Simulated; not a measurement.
A set of 12 reactions (group exchange), with CCSD(T)/CBS values in kJ/mol:

```csv
reaction,ΔE
`FC[CH2][GeH2][F]` + `BCS` → `[BH2][GeH2][F]` + `FCCCS`,37.4
`[OH][In]([OH])[O][SiH3]` + `FCCCl` → `FCC([SiH3])Cl` + `[OH][In]([OH])[OH]`,113.7
`CO[SiH](F)[SeH]` + `C#CO` → `OC#C[SeH]` + `CO[SiH2]F`,108.6
`C=C[Si](N)(O)F` + `C=C[SiH2]Cl` → `C=C[SiH](Cl)C=C` + `N[SiH](O)F`,-1.9
`[CH3][Mg][CH3]` + `COCCF` → `CCOCCF` + `[CH3][MgH]`,20.5
`[BH2][GeH2][O][SiH2]F` + `C#CC` → `[BH2][GeH2][CH3]` + `C#CO[SiH2]F`,137.9
`F[SiH2]BC[SiH3]` + `COBF` → `COB(F)[SiH2]F` + `BC[SiH3]`,11.5
`C[BH][AlH2]` + CH₃OH → `CBCO` + `[AlH3]`,-36.6
`O[Si](O)(F)C[SiH2]Cl` + `FC[SiH3]` → `FC([SiH3])[SiH2]Cl` + `C[Si](O)(O)F`,26.2
`C[Si](F)(F)F` + `[SiH3]Cl` → `F[Si](F)(F)[SiH2]Cl` + CH₄,29.8
`BC(=C)SC` + `[SiH3][SnH3]` → `[BH2][SnH2][SiH3]` + `C=CSC`,31.3
`B[SiH2]C(=N)O` + `O[BH][AlH2]` → `B[SiH2][B](O)[AlH2]` + `N=CO`,-6.8
```

Computed with an electronic-structure code on PBE0-D4/def2-TZVP structures; ΔE is electronic, products minus reactants. CBS: MP2 limit from def2 TZ/QZ plus the TZ coupled-cluster correction, frozen cores. This one scheme is used for every species. Functionals use def2-TZVPP. B3LYP here is the variant with VWN-RPA as its local correlation; programs differ in this. def2 core potentials past Kr. For Ge, In, Mg, Se, Sn outer-core shells are correlated without core-valence functions, which leaves a few kJ/mol of doubt a bond. Scalar relativity is left out up to krypton. Each species was taken in one conformer, which may not be the lowest.

Question: Give the mean, mean absolute and largest difference (level minus CCSD(T)/CBS, kJ/mol) for: PBE-D4, r2SCAN-D4, B3LYP-D4, ωB97X-V, B2PLYP, PBE, r2SCAN, PBE0, HF/def2-TZVPP, MP2/def2-TZVPP, CCSD(T)/def2-TZVPP, HF/def2-QZVPP, MP2/def2-QZVPP, HF/CBS(def2). (An estimate is asked.)

Answer: The calculation gave: 
| level | mean | mean absolute | largest |
| --- | --- | --- | --- |
| PBE-D4 | -8.4 | 9.7 | -36.5 |
| r2SCAN-D4 | -4.1 | 5.6 | -27.9 |
| B3LYP-D4 | -2.6 | 3.9 | -8.4 |
| ωB97X-V | -2.1 | 3.9 | -11.0 |
| B2PLYP | -0.8 | 3.0 | -11.2 |
| PBE | -8.1 | 9.3 | -34.3 |
| r2SCAN | -3.9 | 5.5 | -27.4 |
| PBE0 | -4.9 | 6.0 | -20.6 |
| HF/def2-TZVPP | 5.2 | 11.1 | 38.4 |
| MP2/def2-TZVPP | 0.6 | 3.7 | -8.9 |
| CCSD(T)/def2-TZVPP | -0.9 | 2.1 | -9.2 |
| HF/def2-QZVPP | 5.6 | 11.3 | 38.6 |
| MP2/def2-QZVPP | 1.2 | 3.3 | 6.9 |
| HF/CBS(def2) | 5.7 | 11.4 | 38.7 |

The largest T1 diagnostic in the set is 0.020, for `B[SiH2][B](O)[AlH2]` (customary mark 0.02).

CCSD(T)/CBS is a level of theory with its own doubt, and the functionals carry their triple-zeta basis error, so these figures describe this set and don't rank the functionals.

Wall-clock times of runs on species here (4 to 15 atoms): PBE-D4/def2-TZVPP single point (48 runs), 0.3 to 14 s each on 2 to 8 threads, plus one NVIDIA H100 GPU for 2 of the runs; r2SCAN-D4/def2-TZVPP single point (48 runs), 0.6 to 18 s each on 2 to 8 threads, plus one NVIDIA H100 GPU for 2 of the runs; PBE0-D4/def2-TZVP relaxation (48 runs), 0.85 s to 2.6 min each on 2 to 8 threads, plus one NVIDIA H100 GPU for 3 of the runs; PBE0-D4/def2-TZVP vibrational analysis (36 runs), 1.7 s to 4.6 min each on 2 to 8 threads, plus one NVIDIA H100 GPU for one of the runs. They ran on various AMD EPYC, Arm Neoverse and Intel Xeon processors (where recorded). Some hosts and some GPUs were shared, so the times are rough. The program was a development build.
